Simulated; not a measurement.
Species: He+. Configuration: 2s1 (not the ground configuration). All-electron calculation, scalar-relativistic Kohn-Sham, PBE, spin-polarised, spherical densities, point nucleus; open shells are filled with parallel spins first. Program: a radial shooting solver on a logarithmic mesh with Libxc functionals.

X-ray form factor f0, the Fourier transform of the density (f0(0) = 1):

| sin(theta)/lambda (1/angstrom) | f0 (electrons) |
|---|---|
| 0.05 | 0.834 |
| 0.1 | 0.479 |
| 0.15 | 0.175 |
| 0.2 | 0.020 |
| 0.25 | -0.020 |
| 0.3 | -0.009 |
| 0.4 | 0.028 |
| 0.5 | 0.038 |
| 0.6 | 0.033 |
| 0.8 | 0.019 |
| 1 | 0.011 |
| 1.25 | 0.005 |
| 1.5 | 0.003 |
| 2 | 0.001 |

Timing: the calculation behind this took 0.04 s of wall time on one thread (processor not recorded).
